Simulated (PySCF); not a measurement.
H3O3Ti, charge -1, singlet, at a GFN2-xTB geometry of the parent state (such geometries of metal compounds can be far from the true shape) (the multiplicity is a formal guess) (in this run its highest filled SCF level lies above zero, so its values depend strongly on the basis, on diffuse functions most of all); PySCF with R2SCAN/6-31G.

The PySCF input:
```python
from pyscf import gto, scf, dft

mol = gto.M(
    atom='''
Ti   -0.000000    0.000000   -0.000000
O     1.489087   -0.021143   -0.870792
H     2.314539   -0.497079   -0.737536
O    -0.188850   -0.976431    1.409618
H    -0.921357   -1.103444    2.020309
O    -1.300237    0.997575   -0.538826
H    -1.393182    1.600523   -1.282773
''',
    basis='6-31g',
    charge=-1,
    spin=0,
    verbose=4,
)

mf = dft.RKS(mol)
mf.xc = 'r2scan'
mf.kernel()
```

The log (banner, timings and long lists left out):

```
PySCF version 2.14.0

[INPUT] verbose = 4
[INPUT] num. atoms = 7
[INPUT] num. electrons = 50
[INPUT] charge = -1
[INPUT] spin (= nelec alpha-beta = 2S) = 0
[INPUT] symmetry False subgroup None
[INPUT] Mole.unit = angstrom
[INPUT] Symbol           X                Y                Z      unit          X                Y                Z       unit  Magmom
[INPUT]  1 Ti     0.000000000000   0.000000000000   0.000000000000 AA    0.000000000000   0.000000000000   0.000000000000 Bohr   0.0
[INPUT]  2 O      1.489087000000  -0.021143000000  -0.870792000000 AA    2.813966605650  -0.039954479452  -1.645558391462 Bohr   0.0
[INPUT]  3 H      2.314539000000  -0.497079000000  -0.737536000000 AA    4.373844814625  -0.939343172273  -1.393741047007 Bohr   0.0
[INPUT]  4 O     -0.188850000000  -0.976431000000   1.409618000000 AA   -0.356874778624  -1.845187169535   2.663791960257 Bohr   0.0
[INPUT]  5 H     -0.921357000000  -1.103444000000   2.020309000000 AA   -1.741112392951  -2.085206953795   3.817830696994 Bohr   0.0
[INPUT]  6 O     -1.300237000000   0.997575000000  -0.538826000000 AA   -2.457091827026   1.885143538713  -1.018233568795 Bohr   0.0
[INPUT]  7 H     -1.393182000000   1.600523000000  -1.282773000000 AA   -2.632732421674   3.024550126067  -2.424089649987 Bohr   0.0

nuclear repulsion = 230.673308479515
number of shells = 32
number of NR pGTOs = 168
number of NR cGTOs = 60
basis = 6-31g
ecp = {}

******** <class 'pyscf.dft.rks.RKS'> ********
method = RKS
initial guess = minao
damping factor = 0
level_shift factor = 0
DIIS = <class 'pyscf.scf.diis.CDIIS'>
diis_start_cycle = 1
diis_space = 8
diis_damp = 0
SCF conv_tol = 1e-09
SCF conv_tol_grad = None
SCF max_cycles = 50
direct_scf = True
direct_scf_tol = 1e-13
XC library pyscf.dft.libxc version 7.1.2
    S. Lehtola, C. Steigemann, M. J. T. Oliveira, and M. A. L. Marques,  SoftwareX 7, 1–5 (2018)
XC functionals = r2scan
    J. W. Furness, A. D. Kaplan, J. Ning, J. P. Perdew, and J. Sun,  J. Phys. Chem. Lett. 11, 8208–8215 (2020)
    J. W. Furness, A. D. Kaplan, J. Ning, J. P. Perdew, and J. Sun,  J. Phys. Chem. Lett. 11, 9248–9248 (2020)
    J. W. Furness, A. D. Kaplan, J. Ning, J. P. Perdew, and J. Sun,  J. Phys. Chem. Lett. 11, 8208–8215 (2020)
    J. W. Furness, A. D. Kaplan, J. Ning, J. P. Perdew, and J. Sun,  J. Phys. Chem. Lett. 11, 9248–9248 (2020)
radial grids:
    Treutler-Ahlrichs [JCP 102, 346 (1995); DOI:10.1063/1.469408] (M4) radial grids

becke partition: Becke, JCP 88, 2547 (1988); DOI:10.1063/1.454033
pruning grids: <function nwchem_prune>
grids dens level: 3
symmetrized grids: False
atomic radii adjust function: <function treutler_atomic_radii_adjust>
small_rho_cutoff = 0
Set gradient conv threshold to 3.16228e-05
Initial guess from minao.
tot grids = 92576
init E= -1076.92867005733
  HOMO = -0.178399670749608  LUMO = -0.151125571245493  gap/eV = 0.74217
cycle= 1 E= -1076.32287390343  delta_E= 0.606  |g|= 1.43  |ddm|= 2.68
  HOMO = 0.200200215449631  LUMO = 0.224613591230763  gap/eV = 0.66432
cycle= 2 E= -1074.677114943  delta_E= 1.65  |g|= 2.93  |ddm|= 7.95
  HOMO = 0.0764383703361657  LUMO = 0.144501440795971  gap/eV = 1.85209
cycle= 3 E= -1076.76203334151  delta_E= -2.08  |g|= 0.23  |ddm|= 7.02
  HOMO = 0.125031934312571  LUMO = 0.166062907524973  gap/eV = 1.11651
cycle= 4 E= -1076.60169347486  delta_E= 0.16  |g|= 0.653  |ddm|= 3.59
  HOMO = 0.0935982258434924  LUMO = 0.157072933440708  gap/eV = 1.72723
cycle= 5 E= -1076.78470357129  delta_E= -0.183  |g|= 0.0626  |ddm|= 2.59
  HOMO = 0.0874656999276076  LUMO = 0.150733146598011  gap/eV = 1.72159
cycle= 6 E= -1076.78526206238  delta_E= -0.000558  |g|= 0.0309  |ddm|= 0.0356
  HOMO = 0.0874972676615522  LUMO = 0.150479369696543  gap/eV = 1.71383
cycle= 7 E= -1076.78546029443  delta_E= -0.000198  |g|= 0.0193  |ddm|= 0.0411
  HOMO = 0.0881566013034529  LUMO = 0.150725275259962  gap/eV = 1.70258
cycle= 8 E= -1076.78556215011  delta_E= -0.000102  |g|= 0.00932  |ddm|= 0.0351
  HOMO = 0.0884459548321777  LUMO = 0.150878302016931  gap/eV = 1.69887
cycle= 9 E= -1076.78558315867  delta_E= -2.1e-05  |g|= 0.00478  |ddm|= 0.0127
  HOMO = 0.0888305292792302  LUMO = 0.151116464267029  gap/eV = 1.69489
cycle= 10 E= -1076.78559103726  delta_E= -7.88e-06  |g|= 0.000512  |ddm|= 0.0118
  HOMO = 0.0888778378725175  LUMO = 0.151143865666688  gap/eV = 1.69434
cycle= 11 E= -1076.78559113469  delta_E= -9.74e-08  |g|= 2.73e-05  |ddm|= 0.00166
  HOMO = 0.0888821883373385  LUMO = 0.151147437984511  gap/eV = 1.69432
cycle= 12 E= -1076.78559113487  delta_E= -1.87e-10  |g|= 1.68e-05  |ddm|= 8.23e-05
  HOMO = 0.0888801978100628  LUMO = 0.151147141142205  gap/eV = 1.69437
Extra cycle  E= -1076.78559113421  delta_E= 6.6e-10  |g|= 5.14e-05  |ddm|= 0.000148
converged SCF energy = -1076.78559113421
```
